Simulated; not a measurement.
Ionisation ladder of protactinium, from Pa22+ to Pa43+. Each ion is in the ground configuration listed by NIST, and IE = E(next ion) - E(this ion). All-electron calculation, scalar-relativistic Kohn-Sham, PBE, spin-polarised, spherical densities, finite nucleus; open shells are filled with parallel spins first (spin-orbit coupling, left out, can overturn this in heavy ions); Fermi nuclear charge, rms radius 5.6995 fm. Program: a radial shooting solver on a logarithmic mesh with Libxc functionals.

[
 {"species": "Pa22+", "configuration": "[Xe] 4f14 5d1", "E (hartree)": "-27014.4472", "IE, Delta-SCF (eV)": "542.11", "<r> HOMO (bohr)": "0.783", "IE, NIST (eV)": "546", "kind": "theory", "error (eV)": "-3.9"},
 {"species": "Pa23+", "configuration": "[Xe] 4f14", "E (hartree)": "-26994.5252", "IE, Delta-SCF (eV)": "691.42", "<r> HOMO (bohr)": "0.708", "IE, NIST (eV)": "690", "kind": "theory", "error (eV)": "+1.4"},
 {"species": "Pa24+", "configuration": "[Kr] 4d10 4f14 5s2 5p5", "E (hartree)": "-26969.1158", "IE, Delta-SCF (eV)": "722.39", "<r> HOMO (bohr)": "0.702", "IE, NIST (eV)": "720", "kind": "theory", "error (eV)": "+2.4"},
 {"species": "Pa25+", "configuration": "[Kr] 4d10 4f14 5s2 5p4", "E (hartree)": "-26942.5683", "IE, Delta-SCF (eV)": "753.39", "<r> HOMO (bohr)": "0.697", "IE, NIST (eV)": "760", "kind": "theory", "error (eV)": "-6.6"},
 {"species": "Pa26+", "configuration": "[Kr] 4d10 4f14 5s2 5p3", "E (hartree)": "-26914.8818", "IE, Delta-SCF (eV)": "792.17", "<r> HOMO (bohr)": "0.692", "IE, NIST (eV)": "790", "kind": "theory", "error (eV)": "+2.2"},
 {"species": "Pa27+", "configuration": "[Kr] 4d10 4f14 5s2 5p2", "E (hartree)": "-26885.7700", "IE, Delta-SCF (eV)": "824.15", "<r> HOMO (bohr)": "0.687", "IE, NIST (eV)": "880", "kind": "theory", "error (eV)": "-55.8"},
 {"species": "Pa28+", "configuration": "[Kr] 4d10 4f14 5s2 5p1", "E (hartree)": "-26855.4829", "IE, Delta-SCF (eV)": "856.13", "<r> HOMO (bohr)": "0.682", "IE, NIST (eV)": "920", "kind": "theory", "error (eV)": "-63.9"},
 {"species": "Pa29+", "configuration": "[Kr] 4d10 4f14 5s2", "E (hartree)": "-26824.0206", "IE, Delta-SCF (eV)": "1006.1", "<r> HOMO (bohr)": "0.626", "IE, NIST (eV)": "1020", "kind": "theory", "error (eV)": "-13.9"},
 {"species": "Pa30+", "configuration": "[Kr] 4d10 4f14 5s1", "E (hartree)": "-26787.0453", "IE, Delta-SCF (eV)": "1044.1", "<r> HOMO (bohr)": "0.622", "IE, NIST (eV)": "1060", "kind": "theory", "error (eV)": "-15.9"},
 {"species": "Pa31+", "configuration": "[Kr] 4d10 4f14", "E (hartree)": "-26748.6754", "IE, Delta-SCF (eV)": "1225.9", "<r> HOMO (bohr)": "0.345", "IE, NIST (eV)": "1150", "kind": "theory", "error (eV)": "+75.9"},
 {"species": "Pa32+", "configuration": "[Kr] 4d10 4f13", "E (hartree)": "-26703.6247", "IE, Delta-SCF (eV)": "1287.3", "<r> HOMO (bohr)": "0.342", "IE, NIST (eV)": "1220", "kind": "theory", "error (eV)": "+67.3"},
 {"species": "Pa33+", "configuration": "[Kr] 4d10 4f12", "E (hartree)": "-26656.3168", "IE, Delta-SCF (eV)": "1349.7", "<r> HOMO (bohr)": "0.338", "IE, NIST (eV)": "1300", "kind": "theory", "error (eV)": "+49.7"},
 {"species": "Pa34+", "configuration": "[Kr] 4d10 4f11", "E (hartree)": "-26606.7145", "IE, Delta-SCF (eV)": "1413.2", "<r> HOMO (bohr)": "0.334", "IE, NIST (eV)": "1370", "kind": "theory", "error (eV)": "+43.2"},
 {"species": "Pa35+", "configuration": "[Kr] 4d10 4f10", "E (hartree)": "-26554.7811", "IE, Delta-SCF (eV)": "1477.6", "<r> HOMO (bohr)": "0.331", "IE, NIST (eV)": "1450", "kind": "theory", "error (eV)": "+27.6"},
 {"species": "Pa36+", "configuration": "[Kr] 4d10 4f9", "E (hartree)": "-26500.4812", "IE, Delta-SCF (eV)": "1542.9", "<r> HOMO (bohr)": "0.328", "IE, NIST (eV)": "1520", "kind": "theory", "error (eV)": "+22.9"},
 {"species": "Pa37+", "configuration": "[Kr] 4d10 4f8", "E (hartree)": "-26443.7801", "IE, Delta-SCF (eV)": "1609.2", "<r> HOMO (bohr)": "0.324", "IE, NIST (eV)": "1600", "kind": "theory", "error (eV)": "+9.2"},
 {"species": "Pa38+", "configuration": "[Kr] 4d10 4f7", "E (hartree)": "-26384.6442", "IE, Delta-SCF (eV)": "1693.0", "<r> HOMO (bohr)": "0.320", "IE, NIST (eV)": "1670", "kind": "theory", "error (eV)": "+23.0"},
 {"species": "Pa39+", "configuration": "[Kr] 4d10 4f6", "E (hartree)": "-26322.4291", "IE, Delta-SCF (eV)": "1762.2", "<r> HOMO (bohr)": "0.317", "IE, NIST (eV)": "1760", "kind": "theory", "error (eV)": "+2.2"},
 {"species": "Pa40+", "configuration": "[Kr] 4d10 4f5", "E (hartree)": "-26257.6707", "IE, Delta-SCF (eV)": "1832.3", "<r> HOMO (bohr)": "0.314", "IE, NIST (eV)": "1830", "kind": "theory", "error (eV)": "+2.3"},
 {"species": "Pa41+", "configuration": "[Kr] 4d10 4f4", "E (hartree)": "-26190.3341", "IE, Delta-SCF (eV)": "1903.4", "<r> HOMO (bohr)": "0.311", "IE, NIST (eV)": "1910", "kind": "theory", "error (eV)": "-6.6"},
 {"species": "Pa42+", "configuration": "[Kr] 4d10 4f3", "E (hartree)": "-26120.3852", "IE, Delta-SCF (eV)": "1975.4", "<r> HOMO (bohr)": "0.308", "IE, NIST (eV)": "1980", "kind": "theory", "error (eV)": "-4.6"},
 {"species": "Pa43+", "configuration": "[Kr] 4d10 4f2", "E (hartree)": "-26047.7907", "IE, Delta-SCF (eV)": "2048.3", "<r> HOMO (bohr)": "0.305", "IE, NIST (eV)": "2060", "kind": "theory", "error (eV)": "-11.7"}
]

Reference values: NIST Atomic Spectra Database (exp. = measured, semi-emp. = semi-empirical, theory = theoretical value adopted there). The ionisation energy per charge of the ion left behind rises most, in proportion, at Pa23+ ([Xe] 4f14), from 23.570 to 28.809 eV. Open shells are spherical and high-spin; term and fine-structure splittings are not resolved. Spin-orbit splitting is averaged out at the scalar-relativistic level.

Time and hardware: 23 timed runs behind this needed 0.21 to 0.28 s of wall time each (median 0.22 s), on one thread (processor not recorded).
